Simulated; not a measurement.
Program: an electronic-structure code.

The input (input.yaml):

```yaml
crystal:
  periodic: [false, false, false]
  atoms:
    - { symbol: Zr, position_ang: [-0.093351, -0.06155, -0.048004] }
    - { symbol: O, position_ang: [-0.186118, -0.045559, 1.881484] }
    - { symbol: H, position_ang: [-0.495396, -0.423482, 2.711691] }
    - { symbol: Cl, position_ang: [2.1023, -0.400734, -0.840773] }
    - { symbol: Cl, position_ang: [-1.209031, 1.777333, -1.016436] }
    - { symbol: F, position_ang: [-1.076928, -1.593774, -0.574268] }
    - { symbol: Br, position_ang: [1.668982, 2.724254, 1.599143] }
    - { symbol: H, position_ang: [0.960642, 1.687011, 2.295062] }
basis:
  gaussian: { orbitals: def2-SVP }
hamiltonian:
  xc: b3lyp
  dispersion: d4
neb:
  order_check: false
  images: 5
  f_tol: 0.05
  max_iterations: 8
  final_atoms:
    - { symbol: Zr, position_ang: [-0.093351, -0.06155, -0.048004] }
    - { symbol: O, position_ang: [-0.186118, -0.045559, 1.881484] }
    - { symbol: H, position_ang: [-0.495396, -0.423482, 2.711691] }
    - { symbol: Cl, position_ang: [2.1023, -0.400734, -0.840773] }
    - { symbol: Cl, position_ang: [-1.209031, 1.777333, -1.016436] }
    - { symbol: F, position_ang: [-1.076928, -1.593774, -0.574268] }
    - { symbol: Br, position_ang: [1.668982, 2.724254, 1.599143] }
    - { symbol: H, position_ang: [0.960642, 1.687011, 2.295062] }
  initial_path: idpp
```

Command:

```bash
$ dft run input.yaml --threads 4 --pin off --max-ram 5120MiB --backend cpu --events-out ev --progress --plain --runs-dir out
```

Task: What does the program answer?

Result: The program refused the input.

```
Error: invalid value for `neb.final_atoms`: is identical to crystal.atoms — the two endpoints must differ for a path to exist
```

The B3LYP-D4/def2-SVP path search behind this (8 atoms in its input) lasted 0.03 s of wall time on 4 threads of Arm Neoverse V1. The host was shared with other jobs. The program was a development build.
